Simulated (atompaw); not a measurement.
How hard is this einsteinium PAW (atompaw) potential?

einsteinium, PAW, made with atompaw 4.2.0.5 (LDA (PW92), non-relativistic). Core [Xe] 4f14 5d10 6s2, reference 5f10.5 6p6 6d0.5 7s2 7p0. Waves: 7s (bound): rc 3.00 bohr; 7s channel at 3.7 Ry: rc 3.00 bohr; 6p (bound): rc 2.65 bohr; 7p (bound, empty): rc 2.45 bohr; 6d (bound): rc 3.00 bohr; 6d channel at 4.1 Ry: rc 3.00 bohr; 5f (bound): rc 1.25 bohr; 5f channel at 2.7 Ry: rc 1.25 bohr. Local part: vpsmatchnc scheme with l = 4 at 0 Ry, radius 2.60 bohr. Core correction: smooth core density matched at 1.95 bohr. Augmentation charge: sinc compensation charge, radius 2.85 bohr; PAW radius 3.00 bohr; waves and projectors: custom polynom vanderbiltortho.

The pseudo-atom Hamiltonian at the reference potential is diagonalised in spherical Bessel functions j_l(qr) that vanish at 20 bohr, with q² up to the cutoff. All-electron valence levels (Ry): 7s -0.2669, 6p -1.7894, 7p -0.1065, 6d -0.2307, 5f -1.1644.

How do the lowest levels (Ry) of each channel move with the cutoff, and are there ghosts?

```
cutoff (Ry)     s #1     s #2     p #1     p #2     p #3     d #1     f #1    f #2  Σ f·Δε (mRy)
          8  -5.7356  -0.2668  -1.7781  -0.1043   0.0453  -0.2280   0.0901  0.1921       13241.4
         18  -5.7964  -0.2670  -2.7169  -1.7891  -0.1064  -0.2306   0.0900  0.1912       13172.8
         30  -5.8112  -0.2670  -4.1065  -1.7893  -0.1065  -0.2307   0.0885  0.1596       13155.6
         50  -5.8152  -0.2670  -4.1716  -1.7894  -0.1065  -0.2307  -0.9462  0.0903        2291.0
         80  -5.8153  -0.2670  -4.1776  -1.7894  -0.1065  -0.2307  -1.1563  0.0902          84.8
        120  -5.8153  -0.2670  -4.1777  -1.7894  -0.1065  -0.2307  -1.1629  0.0902          16.1
        180  -5.8153  -0.2670  -4.1777  -1.7894  -0.1065  -0.2307  -1.1641  0.0902           3.4
        300  -5.8153  -0.2670  -4.1777  -1.7894  -0.1065  -0.2307  -1.1644  0.0902           0.1
        400  -5.8153  -0.2670  -4.1777  -1.7894  -0.1065  -0.2307  -1.1644  0.0902           0.0
```

Result: ghost states, extra bound levels that the all-electron valence spectrum of the same l lacks: s at -79.1 eV, p at -56.8 eV (a true bound ghost makes a file unfit for plane-wave use); 10 mRy is reached at 140 Ry and 1 mRy at 230 Ry.

The atompaw run behind this took 1.7 s (wall time) on one thread (processor not recorded).
